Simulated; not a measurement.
Pu IV, configuration [Rn] 5f5 (the NIST ground configuration).

Calculated with a radial shooting solver on a logarithmic mesh with Libxc functionals: Dirac Kohn-Sham, PBE, spin-unpolarised, spherical densities, point nucleus; open shells are shared between the two j in proportion to 2j + 1; speed of light set to 274.072 atomic units (2 times the physical value, a model run).

Energy parts (hartree):
part                       energy
total                 -27552.7888
kinetic                28694.4056
electron-nucleus      -66328.0351
Hartree                10540.0540
exchange-correlation    -459.2133

Orbitals (lengths in bohr, moments of r in powers of bohr; r(max) is where P^2 peaks):
orbital,occ.,eigenvalue (hartree),r(max),<r>,<r^2>,small-component weight
1s1/2,2,-3985.814,0.01004,0.01544,0.0003219,3.00e-02
2s1/2,2,-706.7876,0.05529,0.06437,0.004884,6.82e-03
2p1/2,2,-683.8881,0.04212,0.05382,0.003537,6.85e-03
2p3/2,4,-654.0852,0.04414,0.05618,0.003824,6.61e-03
3s1/2,2,-180.1424,0.1506,0.1616,0.02979,2.37e-03
3p1/2,2,-169.0662,0.1407,0.1528,0.02706,2.36e-03
3p3/2,4,-162.2668,0.1447,0.1569,0.02849,2.29e-03
3d3/2,4,-142.2788,0.1123,0.1357,0.02146,2.27e-03
3d5/2,6,-140.5058,0.1135,0.1370,0.02186,2.25e-03
4s1/2,2,-46.69909,0.3291,0.3449,0.1339,8.59e-04
4p1/2,2,-41.57275,0.3254,0.3437,0.1339,8.35e-04
4p3/2,4,-39.79787,0.3330,0.3517,0.1402,8.07e-04
4d3/2,4,-30.54686,0.3202,0.3472,0.1385,7.58e-04
4d5/2,6,-30.12392,0.3226,0.3499,0.1405,7.50e-04
4f5/2,6,-17.44466,0.2728,0.3355,0.1311,6.68e-04
4f7/2,8,-17.32298,0.2738,0.3368,0.1321,6.65e-04
5s1/2,2,-10.94465,0.6746,0.7091,0.5613,2.79e-04
5p1/2,2,-8.93130,0.6939,0.7375,0.6097,2.57e-04
5p3/2,4,-8.50088,0.7095,0.7548,0.6386,2.48e-04
5d3/2,4,-5.09945,0.7598,0.8359,0.7924,2.01e-04
5d5/2,6,-5.01434,0.7654,0.8425,0.8050,1.98e-04
6s1/2,2,-2.30714,1.439,1.567,2.736,6.53e-05
6p1/2,2,-1.73214,1.569,1.742,3.393,5.24e-05
6p3/2,4,-1.66134,1.611,1.789,3.579,4.97e-05
5f5/2,2.14286,-1.22449,0.9370,1.203,1.734,1.03e-04
5f7/2,2.85714,-1.21223,0.9412,1.210,1.754,1.02e-04

The highest occupied level is 5f7/2 at -32.986 eV. The density falls to 0.001 e/bohr^3 at r = 3.55 bohr.

The run behind this took 0.22 s of wall time on one thread (processor not recorded).
